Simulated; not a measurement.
Reaction (substitution at a C–B bond): `CBC=O` + `S=CS` → `O=CSC=S` + `BC`

Calculated with an electronic-structure code (gas phase, PBE0-D4/def2-TZVP geometries, no zero-point term in ΔE). CCSD(T)/CBS is the MP2 limit (def2-TZVPP, def2-QZVPP) plus CCSD(T) − MP2 in def2-TZVPP, frozen cores. This one scheme is used for every species. Functionals use def2-TZVPP. Each species was taken in one conformer, which may not be the lowest.

`CBC=O`:

Z-matrix (Å, degrees):
```
C
B 1 1.550
H 1 1.103 2 105.1
H 1 1.091 2 114.7 3 117.0
H 1 1.092 2 113.6 3 -115.0
C 2 1.573 1 121.7 3 -98.2
H 2 1.199 1 121.5 3 82.8
O 6 1.214 2 116.5 1 -86.3
H 6 1.117 2 124.0 1 94.7
```

`S=CS`:

Cartesian coordinates in Å:
```
S -1.248 0.837 -0.861
C -0.400 0.155 0.329
S 1.117 -0.651 0.249
H -0.761 0.158 1.360
H 1.293 -0.499 -1.077
```

`O=CSC=S`:

Z-matrix (Å, degrees):
```
C
S 1 1.785
O 1 1.193 2 125.9
H 1 1.104 2 110.3 3 -180.0
C 2 1.732 1 100.7 3 -0.1
S 5 1.608 2 123.9 1 179.9
H 5 1.091 2 112.2 1 -0.1
```

`BC`:

Z-matrix (Å, degrees):
```
C
B 1 1.548
H 1 1.091 2 115.2
H 1 1.105 2 103.3 3 -114.8
H 1 1.091 2 115.2 3 130.4
H 2 1.199 1 120.9 3 -157.0
H 2 1.199 1 120.9 3 26.7
```

Q: Is it downhill or uphill in electronic energy at CCSD(T)/CBS, and by how much? (Best estimate.)

A: The calculation gave: Nearly level: ΔE = -1.1 kJ/mol.

Q: What do these levels give: r2SCAN0-D4, BHLYP-D4, revPBE, r2SCANh, CCSD(T)/def2-TZVPP, SCS-MP2/def2-QZVPP? (An estimate is asked.)

A: The calculation gave: r2SCAN0-D4 -4.7, BHLYP-D4 0.6, revPBE -4.6, r2SCANh -6.3, CCSD(T)/def2-TZVPP -0.9, SCS-MP2/def2-QZVPP -3.4 kJ/mol.

Largest T1 diagnostic among the species: 0.019.

From r2SCAN to r2SCAN0 (25 % exact exchange), in def2-TZVPP and without D4, ΔE moves by +3.7 kJ/mol. At CCSD(T), def2-SVP lies +3.5 kJ/mol from the extrapolated value and def2-TZVPP +0.2 kJ/mol.

Wall times of runs on species here (5 to 9 atoms): CCSD(T)/def2-SVP single point (4 runs), 0.7 to 11 s each; BHLYP-D4/def2-TZVPP single point (4 runs), 1.4 to 7.5 s each; r2SCAN0-D4/def2-TZVPP single point (4 runs), 1.9 to 12 s each; MP2/def2-QZVPP single point (3 runs), 7 to 47 s each; PBE0-D4/def2-TZVP relaxation (4 runs), 11 s to 2.2 min each; PBE0-D4/def2-TZVP vibrational analysis (4 runs), 35 s to 5.1 min each. They ran on 2 threads of various AMD EPYC and Arm Neoverse processors (where recorded). Some hosts were shared with other jobs. The program was a development build.
